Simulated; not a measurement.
Results of a calculation; reference values are marked as such.
Rf, 104 electrons, occupied as [Rn] 5f12 6d2 7s2 7p2 (not the ground configuration). Level of theory: scalar-relativistic Kohn-Sham, LDA (Slater exchange, Perdew-Wang correlation), spin-unpolarised, spherical densities, finite nucleus; Fermi nuclear charge, rms radius 5.95 fm (estimated from 0.836 A^(1/3) + 0.57 fm) (a radial shooting solver on a logarithmic mesh with Libxc functionals).

Normalised radial functions P(r) = r R(r), r in bohr:

```
   r/bohr * 6p, o 7s, + 7p (the largest magnitude, 1.01, reaches the edge; | marks zero, & curves that meet)
 0.002478                             & o
 0.003413                             +*o
 0.004738                             +*o
 0.006577                             |&*
  0.00913                             |& *
  0.01257                             o+  *
  0.01745                            o|+   *
  0.02423                           o | +  *
  0.03337                           o |+  *
  0.04632                            o+*
   0.0643                         *  +| o
  0.08926                      *    + |  o
   0.1229                         *  +|o
   0.1706                          o  | +   *
   0.2369                          o  |  +      *
   0.3288                            *+  o
   0.4528               *         +   |     o
   0.6286                      *    & |
   0.8727                    o        |    +         *
    1.211                          o  |     +                    *
    1.668                             +         o          *
    2.316                    +        |        *        o
    3.215               +             | *             o
    4.427                +            *       o
    6.146                     +       * o
    8.532                          +  &
    11.84                            +&
```

6p: eigenvalue -45.490 eV, 4 radial nodes at r = 0.0504, 0.143, 0.322, 0.704 bohr, <r> = 1.39 bohr, 90 % of the charge inside 2.00 bohr. 7s: eigenvalue -10.076 eV, 6 radial nodes at r = 0.0121, 0.0514, 0.133, 0.288, 0.593, 1.32 bohr, <r> = 2.84 bohr, 90 % of the charge inside 4.12 bohr. 7p: eigenvalue -3.117 eV, 5 radial nodes at r = 0.0503, 0.142, 0.320, 0.688, 1.68 bohr, <r> = 4.23 bohr, 90 % of the charge inside 6.31 bohr.

Run time: the run behind this took 0.21 s of wall time on one thread (processor not recorded).
